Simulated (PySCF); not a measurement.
Cu(py)(vinyl), C7H8CuN (singlet state).
Cartesian coordinates in Å at the PBE0-D3(BJ)/def2-SVP level; atoms count from 1:
```
atom  x, y, z in Å
Cu1   -0.0624   -0.1296   -1.5173
N2    -0.0466   -0.1934    0.4257
C3    -1.1430    0.1226    1.1286
C4    -1.1735    0.0923    2.5177
C5    -0.0214   -0.2807    3.2058
C6     1.1177   -0.6090    2.4745
C7     1.0626   -0.5525    1.0871
H8    -2.0241    0.4096    0.5487
H9    -2.0902    0.3584    3.0455
H10   -0.0110   -0.3148    4.2976
H11    2.0438   -0.9077    2.9686
H12    1.9326   -0.8022    0.4744
C13   -0.0801   -0.0822   -3.4057
C14    0.1850    0.9825   -4.1804
H15   -0.3220   -1.0022   -3.9665
H16    0.4422    1.9651   -3.7631
H17    0.1618    0.9430   -5.2807
```

Theory: TDDFT CAM-B3LYP/def2-SVPD, vertical, gas phase, core orbitals frozen in the response in PySCF.

Each state is given a Gaussian of 0.5 eV full width at half maximum, with ε(max) = 2.175×10⁸ f / Δν̃ (Δν̃ the width in cm⁻¹). The width is an assumption, not a result. The curve ends short of the highest state used, and states not computed would add to its high-energy end.

λ (nm), ε (L mol⁻¹ cm⁻¹) and a bar:
```
    256.6       4918 ##############################
    264.3       4261 ##########################
    272.0       3754 #######################
    279.7       2758 #################
    287.4       1586 ##########
    295.1        723 ####
    302.8        272 ##
    310.5         91 #
    318.2         32 
    325.9         18 
    333.7         22 
    341.4         36 
    349.1         55 
    356.8         73 
    364.5         87 #
    372.2         92 #
    379.9         87 #
    387.6         75 
    395.3         60 
    403.0         44 
    410.7         31 
    418.4         20 
    426.1         13 
    433.9          8 
    441.6          4 
    449.3          2 
    457.0          1 
    464.7          1 
    472.4          0 
    480.1          0
```

Task: Where are the band maxima, and which computed states make them?

Result: 372 nm (3.33 eV), ε about 92, made up of S1 (100%) (ε in L mol⁻¹ cm⁻¹; maxima over ε = 5, shares over 10%). At its high-energy end, 4.83 eV, the curve is still rising (ε about 4900, from S6, S9 and S11). The states used: S1 3.33 eV (f 0.0017); S2 4.06 eV (f 0.0002); S3 4.15 eV (f 0.0000); S4 4.55 eV (f 0.0034); S5 4.56 eV (f 0.0001); S6 4.57 eV (f 0.057); S7 4.87 eV (f 0.0000); S8 4.89 eV (f 0.0001); S9 4.95 eV (f 0.048); S10 5.21 eV (f 0.0031); S11 5.24 eV (f 0.113); S12 5.34 eV (f 0.054); S13 5.42 eV (f 0.0096); S14 5.43 eV (f 0.0013).

Task: Does any computed singlet lie in the visible range?

Result: No computed singlet lies in the visible range (380 to 750 nm); the lowest, at 372 nm, stands 0.07 eV above its violet end (3.26 eV).

Task: On this curve, what absorbance would a 10⁻⁵ mol/L sample give at 405 nm over a 1 cm path?

Result: 405 nm is 3.061 eV, where ε is about 41 L mol⁻¹ cm⁻¹, so A = ε c l ≈ 0.00041 (Beer–Lambert, with the gas-phase spectrum and the assumed width).

Task: Coming from long wavelengths, where does ε first pass 100 L mol⁻¹ cm⁻¹?

Result: At about 310 nm (4.00 eV), 0.67 eV above S1.

Timing: the TDDFT CAM-B3LYP/def2-SVPD run behind this (17 atoms in its input) took 67 s of wall time on 2 threads of Intel Xeon 6975P-C, with a peak memory of 1.7 GiB. The host was shared with other jobs, which can slow a run.
